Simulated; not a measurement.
Reactions of CH$_{5}$BO$_{2}$Si, SMILES `O=CB(O)[SiH3]`.

Program: an electronic-structure code. Geometries: PBE0-D4/def2-TZVP. ΔE: electronic, gas phase. CCSD(T)/CBS is the MP2 limit (def2-TZVPP, def2-QZVPP) plus CCSD(T) − MP2 in def2-TZVPP, frozen cores. This one scheme is used for every species, atoms too. Open shells (•) are unrestricted, without spin–orbit coupling. Spin–orbit coupling would lower the free atoms: a little for B, C, O, Si. Each species was taken in one conformer, which may not be the lowest.

```tsv
reaction	CCSD(T)/CBS(def2) (kJ/mol)
`O=CB(O)[SiH3]` + `OCF` → `OB([SiH3])OCF` + `C=O`	?
`O=CB(O)[SiH3]` + NH₃ → `NB(O)C=O` + SiH₄	-130
`O=CB(O)[SiH3]` → `OC[SiH]1BO1`	15
`O=CB(O)[SiH3]` → B• + C• + 5 H• + 2 O• + Si•	?
`O=CB(O)[SiH3]` + H₂ → `OB[SiH3]` + `C=O`	-10
`O=CB(O)[SiH3]` + H–F → `O=CB(F)[SiH3]` + H₂O	17
`O=CB(O)[SiH3]` + CH₄ → `CB(O)C=O` + SiH₄	-28
`O=CB(O)[SiH3]` + H₂ → `O=CB[SiH3]` + H₂O	124
`O=CB(O)[SiH3]` + `OCF` → `O=COCF` + `OB[SiH3]`	-17
`O=CB(O)[SiH3]` + H₂O → `O=CO` + `OB[SiH3]`	?
```

Fill in the missing values. (Best estimate.)

The calculation gave: `O=CB(O)[SiH3]` + `OCF` → `OB([SiH3])OCF` + `C=O`: -114.3 kJ/mol; `O=CB(O)[SiH3]` → B• + C• + 5 H• + 2 O• + Si•: +3773.3 kJ/mol; `O=CB(O)[SiH3]` + H₂O → `O=CO` + `OB[SiH3]`: -22.5 kJ/mol.

Largest T1 diagnostic: 0.021, for `O=CB[SiH3]`.

Wall times of runs on species here (2 to 12 atoms): PBE0-D4/def2-TZVPP single point (18 runs), 0.05 to 6 s each; PBE0-D4/def2-TZVP vibrational analysis (15 runs), 0.15 s to 3.7 min each. They ran on 2 to 4 threads of various AMD EPYC, Arm Neoverse and Intel Xeon processors (where recorded). Some hosts were shared with other jobs. The program was a development build.
